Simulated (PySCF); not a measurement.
A geometry optimisation on `FC1=C(F)CCC=C1`.

Computed with PBE0-D3(BJ)/def2-SVP geometry optimisation, gas phase (PySCF 2.14.0). Start geometry: GFN2-xTB. A driver script takes a list of jobs; this job's settings line and coordinates (Å) are shown.

Command:
```bash
OMP_NUM_THREADS=1 python probes_run.py task.json out
```

Input:
```
{"job": {"xc": "PBE0", "basis": "def2-SVP", "d3": "d3bj", "grid": 1, "shake": 0.01, "kind": "geom"}, "charge": 0, "multiplicity": 1}
F      2.583120     1.234000     0.326340
C      1.368090     0.657500     0.100060
C      0.252070     1.345740    -0.215380
F      0.296350     2.690200    -0.351950
C     -1.024080     0.647640    -0.518710
C     -1.131120    -0.661170     0.254530
C      0.178980    -1.422940     0.251880
C      1.351970    -0.777940     0.202270
H     -1.074160     0.476920    -1.569080
H     -1.851600     1.314050    -0.238810
H     -1.932590    -1.277000    -0.163110
H     -1.389250    -0.469360     1.308900
H      0.095950    -2.483930     0.341090
H      2.269130    -1.288790     0.264210
```

Output:
```
step   0  E = -431.11087227  max force = 0.030693
step   1  E = -431.11314519  max force = 0.009257
step   2  E = -431.11518143  max force = 0.008635
step   3  E = -431.11565862  max force = 0.008318
step   4  E = -431.11626009  max force = 0.001157
step   5  E = -431.11629004  max force = 0.000501
step   6  E = -431.11630932  max force = 0.001007
step   7  E = -431.11632386  max force = 0.000535
step   8  E = -431.11634472  max force = 0.000712
step   9  E = -431.11637767  max force = 0.001576
step  10  E = -431.11640045  max force = 0.000743
step  11  E = -431.11641130  max force = 0.000230
optimisation converged
```

Energies in Eh; «max force» is the largest Cartesian gradient component in Eh/bohr.

**Question.** Give the first gradient maximum in eV/Å.

**Answer.** With 1 Eh/bohr = 51.422 eV/Å, 1.578 eV/Å.

**Question.** How much energy does the optimisation release, in eV?

**Answer.** E(step 0) − E(last step) = 0.005539 Eh, which is 0.151 eV.

Summary of the converged run: final energy -431.11641 Eh after 11 steps; dipole 2.78 D.

**Question.** Give the final coordinates.

**Answer.** 0.030 Å rms from the input after alignment:
```
atom  x, y, z in Å
F1     2.4197    1.4723   -0.3885
C2     1.2934    0.7720   -0.2592
C3     0.0851    1.3469   -0.3624
F4    -0.0584    2.6426   -0.6253
C5    -1.1603    0.5241   -0.3154
C6    -0.9725   -0.7138    0.5583
C7     0.3483   -1.3904    0.3186
C8     1.4185   -0.6604   -0.0339
H9    -1.4310    0.2335   -1.3498
H10   -1.9871    1.1451    0.0607
H11   -1.8100   -1.4109    0.4094
H12   -1.0089   -0.4171    1.6259
H13    0.4460   -2.4623    0.5083
H14    2.4124   -1.0977   -0.1559
```

**Question.** Estimate the wall time. Hardware: one thread of an Arm Neoverse N1, no GPU (shared host). And the peak memory of the process?

**Answer.** About 2.8 min, with 0.63 GiB resident at the peak, the Python interpreter and its libraries included.
Labels such as C1 count atoms from 1, the log's own numbers from 0.
